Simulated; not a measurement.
Input (RPA@PBE/def2-QZVPP):
A basis named .json is the Basis Set Exchange file of that set.

Input:
```yaml
crystal:
  periodic: [false, false, false]
  atoms:
    - {symbol: Sn, position_ang: [0.00434563, -0.00040758, 0.04862414]}
    - {symbol: H, position_ang: [-0.12919566, -1.28652501, -1.22463579]}
    - {symbol: H, position_ang: [-0.08808596, 1.30690401, -1.20657105]}
basis:
  gaussian:
    orbitals: def2-QZVPP.json
hamiltonian:
  xc: pbe
total_charge: -1
magnetization: {spin_polarized: true, initial_magnetization: 1}
correlation: {method: rpa, electrons: outside_noble_gas}
```

Output:

```
Functional definition: PBE
integrals: 0.14 GiB planned
870 factors; integrals over basis functions are off by at most 7.0e-4 eV
mean field: 0.46 GiB planned
mean field evaluation 1: about -5863.1023 eV, gradient 1.4e1 eV
mean field evaluation 2: about -5863.1005 eV, gradient 1.4e1 eV
mean field evaluation 4: about -5863.8507 eV, gradient 2.6e0 eV
mean field evaluation 8: about -5863.8808 eV, gradient 6.7e-2 eV
mean field evaluation 16: about -5863.8808 eV, gradient 6.7e-6 eV
mean field -5863.88082788 eV, -215.4936457434 hartree, gradient 6.0e-6 eV, S^2 0.753230; 0 other end points of the search recorded, 0 dependent functions left out
9 core orbitals not correlated
reference -5836.39468528 eV, -214.4835486337 hartree; 4, 3 occupied and 129, 130 virtual orbitals, 870 factors
Total energy: -5843.22426999 eV, -214.7345312425 hartree
```
